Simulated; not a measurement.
Isolated molecules relaxed with PBE0-D4/def2-TZVP; ΔE leaves out vibrations. CCSD(T)/CBS is the MP2 limit (def2-TZVPP, def2-QZVPP) plus CCSD(T) − MP2 in def2-TZVPP, frozen cores. Double bonds are as drawn, so ΔE can hold a change between cis and trans. Functionals use def2-TZVPP. Each species was taken in one conformer, which may not be the lowest.

Consider the redistribution: `C[SiH2][SiH]([AlH2])Cl` + `C/N=C\[SiH3]` → `[AlH2]/[N]=C\[SiH3]` + `C[SiH2][SiH](C)Cl`.

`C[SiH2][SiH]([AlH2])Cl`:

Z-matrix (Å, degrees):
```
C
Si 1 1.877
H 1 1.092 2 111.1
H 1 1.092 2 110.5 3 -120.0
H 1 1.092 2 110.8 3 120.2
Si 2 2.346 1 110.1 3 -59.0
H 2 1.489 1 110.9 3 179.7
H 2 1.491 1 110.2 3 60.4
Cl 6 2.084 2 108.4 1 -173.1
Al 6 2.454 2 113.0 1 63.6
H 6 1.495 2 107.4 1 -58.3
H 10 1.585 6 121.9 2 122.5
H 10 1.591 6 117.9 2 -55.6
```

`C/N=C\[SiH3]`:

Cartesian coordinates in Å:
```
C 1.349 -0.334 0.895
N 0.025 -0.798 1.204
C -0.939 -0.481 0.448
Si -0.907 0.579 -1.134
H 1.727 0.244 1.743
H 2.009 -1.199 0.786
H 1.423 0.283 -0.012
H -1.918 -0.873 0.748
H -0.044 -0.028 -2.182
H -0.421 1.958 -0.858
H -2.302 0.650 -1.637
```

`[AlH2]/[N]=C\[SiH3]`:

Cartesian coordinates in Å:
```
Al 1.012 -0.269 -2.224
N 0.318 -0.602 -0.652
C -0.183 -0.775 0.479
Si -0.745 0.662 1.594
H 2.579 -0.086 -2.289
H 0.014 -0.194 -3.446
H -0.317 -1.802 0.871
H -2.196 0.519 1.890
H -0.004 0.606 2.883
H -0.478 1.941 0.893
```

`C[SiH2][SiH](C)Cl`:

```xyz
14

C    -0.946   -0.785   -2.225
Si    0.457   -0.260   -1.100
Si   -0.354    0.444    0.980
C     0.976    0.761    2.248
Cl   -1.589   -1.075    1.680
H    -1.529   -1.580   -1.756
H    -0.563   -1.155   -3.179
H    -1.615    0.053   -2.427
H     1.239    0.854   -1.713
H     1.399   -1.392   -0.867
H    -1.223    1.645    0.842
H     1.620    1.581    1.917
H     1.594   -0.127    2.391
H     0.534    1.035    3.208
```

CCSD(T)/CBS gives -144.7 kJ/mol.

Another level gave -141.9 kJ/mol. Which?
A. r2SCAN/def2-TZVPP
B. PBE0-D4/def2-TZVPP
C. MP2/def2-TZVPP
D. ωB97X-V/def2-TZVPP

D. ωB97X-V -141.9, MP2/def2-TZVPP -155.1, r2SCAN -146.8, PBE0-D4 -132.1 kJ/mol.

Largest T1 diagnostic among the species: 0.015.

CCSD(T)/CBS has its own doubt, a few kJ/mol and more with outer-core shells, so smaller differences from it don't rank the levels.

Wall times of runs on species here (10 to 14 atoms): PBE0-D4/def2-TZVPP single point (4 runs), 1.5 to 9.5 s each on 2 to 4 threads, plus one NVIDIA H100 GPU for one of the runs; MP2/def2-QZVPP single point (4 runs), 3.1 to 61 s each on 2 to 4 threads, plus one NVIDIA H100 GPU for one of the runs; PBE0-D4/def2-TZVP relaxation (4 runs), 19 s to 2.6 min each on 2 to 4 threads, plus one NVIDIA H100 GPU for one of the runs; CCSD(T)/def2-TZVPP single point (4 runs), 4.2 s to 22 min each on 2 to 4 threads, plus one NVIDIA H100 GPU for one of the runs. They ran on various AMD EPYC and Arm Neoverse processors. The hosts and some GPUs were shared with other jobs. The program was a development build.
